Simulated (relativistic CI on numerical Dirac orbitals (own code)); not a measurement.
**Electric-dipole transitions in Rf+**

Computed by Dirac-Coulomb-Breit CI, KLI orbitals optimised for each configuration, model QED (radiative potential, 1s self-energy scaled to tabulated hydrogen-like ionisation energies), valence Slater integrals scaled by 0.85, P86 correlation energy added to each configuration (own radial code, finite nucleus).

Configurations in the expansion (outside the closed core [Rn] 5f14): 6d7s², 6d²7s, 6d³, 6d7s7p, 7s²7p, 6d²7p, 6d7s7d, 7s²6f, 7s²8p, 7s²8s, 6d7s7f, 7s²9s, 6d7s8s, 7s²7d, 6d7p², 7p³, 6f7p², 7p²8p, 7s7p², 7p²7d. Double excitations out of closed p, d and f shells are left out; levels of such configurations are missing from the list, as are those of other unlisted configurations, and high levels can miss mixing partners. These lack a partner that the ground configuration has and come out too high: 7s²8s, 7s²9s.

| λ vac (Å) | Lower | Upper | A (s⁻¹) | log gf | S velocity/length |
| --- | --- | --- | --- | --- | --- |
| 1134.2 | 6d7s² ²D3/2 [1] | 7s²6f ²F°5/2 [143] | 7.82e+08 | -0.04 | 0.86 |
| 1203.4 | 6d7s² ²D5/2 [2] | 7s²6f ²F°7/2 [146] | 1.05e+09 | 0.26 | 0.89 |
| 1602.9 | 7s²7p ²P°1/2 [5] | 7s7p² ²P1/2 [108] | 1.81e+09 | 0.15 | 0.78 |
| 1606.4 | 7s²7p ²P°1/2 [5] | 7s²7d ²D3/2 [106] | 1.47e+09 | 0.36 | 0.70 |
| 1708.5 | 6d7s7p ⁴P°5/2 [22] | 6d7p² ⁴F7/2 [161] | 8.72e+08 | 0.48 | 0.80 |
| 1746.9 | 6d7s² ²D5/2 [2] | 6d7s7p ²P°3/2 [68] | 5.48e+08 | 0.00 | 0.74 |
| 1765.0 | 6d7s² ²D5/2 [2] | 6d²7p ⁴F°5/2 [67] | 4.70e+08 | 0.12 | 0.86 |
| 1773.9 | 6d²7s ²G7/2 [15] | 6d²7p ²F°5/2 [132] | 8.91e+08 | 0.40 | 0.78 |
| 1833.1 | 6d7s² ²D3/2 [1] | 6d7s7p ²F°5/2 [50] | 8.75e+08 | 0.42 | 0.96 |
| 1848.5 | 6d7s² ²D3/2 [1] | 6d7s7p ²P°1/2 [48] | 1.55e+09 | 0.20 | 0.71 |
| 1889.8 | 6d7s7p ⁴F°5/2 [16] | 6d7s7d ⁴G7/2 [122] | 6.61e+08 | 0.45 | 0.63 |
| 1890.5 | 6d²7s ⁴F3/2 [3] | 6d²7p ⁴D°1/2 [77] | 1.05e+09 | 0.05 | 0.72 |
| 1925.7 | 6d²7s ⁴F7/2 [6] | 6d²7p ²G°7/2 [85] | 3.33e+08 | 0.17 | 0.81 |
| 1940.0 | 6d7s² ²D5/2 [2] | 6d7s7p ²F°7/2 [56] | 5.98e+08 | 0.43 | 0.93 |
| 1943.3 | 6d7s² ²D5/2 [2] | 6d7s7p ²F°5/2 [55] | 3.42e+08 | 0.06 | 0.87 |
| 1964.7 | 6d²7s ⁴F5/2 [4] | 6d²7p ⁴D°3/2 [74] | 4.28e+08 | 0.00 | 0.69 |
| 1965.3 | 6d²7s ⁴P3/2 [9] | 6d²7p ⁴P°5/2 [98] | 4.83e+08 | 0.22 | 0.88 |
| 2019.3 | 6d7s² ²D5/2 [2] | 6d7s7p ²P°3/2 [51] | 5.13e+08 | 0.10 | 0.69 |
| 2044.5 | 6d²7s ⁴F9/2 [7] | 6d²7p ⁴F°9/2 [83] | 3.40e+08 | 0.33 | 0.79 |
| 2046.9 | 6d²7s ⁴F5/2 [4] | 6d²7p ⁴F°7/2 [71] | 3.20e+08 | 0.21 | 1.07 |
| 2057.8 | 6d7s² ²D3/2 [1] | 6d7s7p ²D°3/2 [40] | 8.13e+08 | 0.31 | 0.80 |
| 2063.5 | 6d²7s ²G9/2 [18] | 6d²7p ²H°11/2 [111] | 4.91e+08 | 0.58 | 1.25 |
| 2076.0 | 6d²7s ⁴F9/2 [7] | 6d²7p ⁴G°11/2 [81] | 6.63e+08 | 0.71 | 1.03 |
| 2096.3 | 6d²7s ⁴F7/2 [6] | 6d²7p ⁴G°9/2 [72] | 3.18e+08 | 0.32 | 1.04 |
| 2101.8 | 6d7s² ²D5/2 [2] | 6d²7p ⁴G°7/2 [47] | 2.16e+08 | 0.06 | 0.91 |
| 2166.1 | 6d7s² ²D5/2 [2] | 6d7s7p ²D°5/2 [45] | 2.35e+08 | 0.00 | 0.77 |
| 2195.5 | 6d²7s ⁴F9/2 [7] | 6d²7p ²G°7/2 [73] | 2.60e+08 | 0.18 | 0.60 |
| 2392.5 | 6d²7s ⁴F7/2 [6] | 6d²7p ⁴G°9/2 [59] | 1.56e+08 | 0.13 | 1.03 |
| 2452.0 | 6d7s7p ⁴F°9/2 [37] | 6d7s7d ⁴G11/2 [145] | 7.69e+08 | 0.92 | 0.58 |
| 2565.4 | 6d²7s ⁴F9/2 [7] | 6d²7p ⁴G°9/2 [59] | 1.94e+08 | 0.28 | 0.83 |

Terms are leading LS components. Brackets give the number of a level in order of energy, since labels repeat. The list gives strong lines, with weight on those to low levels, among the lowest 200 of 316 levels, so that lines to higher ones, which can be the strongest, are missing, and without lines across small gaps between configurations, and without 33 lines that miss the measured interval by over 3.5 %, start from a term whose rates miss tabulated ones by over 60 %, have gauges far apart or, lacking measured levels, span too small a gap for the errors found; lines with a level outside our table were not tested and can miss by more. Levels whose partners in the same complex of configurations lie outside the list can be far off, and so can their lines. Rates are taken at the computed energies, electric ones in the length gauge. A velocity-to-length ratio far from 1 marks an uncertain rate.

Correlation outside the listed configurations is missing or only estimated: errors of thousands of cm⁻¹ between configurations and terms are usual at this charge. Rates and lifetimes follow the computed energies and can be off by large factors. The fine structure of a lone outer electron comes out too small, for d and f at times inverted, and misplaced configurations move strength between like terms.

LS names give the leading component of a level, which can be under half, so a name can repeat, a term be missing and a line seem to break the LS rules.

Cost: the run behind this took 4.8 s on one thread of Arm Neoverse N1. The host was shared with other jobs, which can slow a run.
